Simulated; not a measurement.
`C#C[SiH2]N` + `N[SiH](N)Cl` → `N[SiH2]N[SiH](N)Cl` + `C#C`  (ligand exchange at the Si–C bond)

Isolated molecules relaxed with PBE0-D4/def2-TZVP; ΔE leaves out vibrations. CCSD(T)/CBS is the MP2 limit (def2-TZVPP, def2-QZVPP) plus CCSD(T) − MP2 in def2-TZVPP, frozen cores. This one scheme is used for every species. DFT in def2-TZVPP. One conformer a species, not always the lowest.

```json
{"level": "PBE0-D4", "ΔE (kJ/mol)": "-31.1"}
{"level": "CCSD/def2-TZVPP", "ΔE (kJ/mol)": "-33.4"}
{"level": "CCSD(T)/def2-TZVPP", "ΔE (kJ/mol)": "-34.1"}
{"level": "HF/CBS(def2)", "ΔE (kJ/mol)": "-26.4"}
```

Task: What does CCSD(T)/CBS give? (Best estimate.)

Result: the program gave: -33.9 kJ/mol. The listed levels differ from it by 2.8, 0.5, -0.2, 7.5 kJ/mol.

Largest T1 diagnostic among the species: 0.013.

The D4 term adds −11.9 kJ/mol with B3LYP and −6.9 kJ/mol with PBE0; it sums over pairs of atoms, weighted by their polarisabilities, and B3LYP, whose exchange is more repulsive, gets the larger term. In def2-TZVPP, CCSD(T) changes the Hartree–Fock value by −8.0 kJ/mol (the triples alone add −0.8 kJ/mol) and MP2 changes it by −7.3 kJ/mol. From PBE to PBE0 (25 % exact exchange), in def2-TZVPP and without D4, ΔE moves by −3.2 kJ/mol.

B3LYP here is the variant with VWN-RPA as its local correlation; programs differ in this.

CCSD(T)/CBS has its own doubt, a few kJ/mol and more with outer-core shells, so smaller differences from it don't rank the levels.

Wall-clock times of runs on species here (4 to 14 atoms): PBE0-D4/def2-TZVPP single point (4 runs), 0.4 to 5.5 s each on 2 threads, plus one NVIDIA H100 GPU for one of the runs; PBE0-D4/def2-TZVP vibrational analysis (3 runs), 6 s to 2.8 min each on 2 threads. They ran on AMD EPYC 7R13 or Intel Xeon Platinum 8259CL (where recorded). Some hosts and some GPUs were shared with other jobs. The program was a development build.
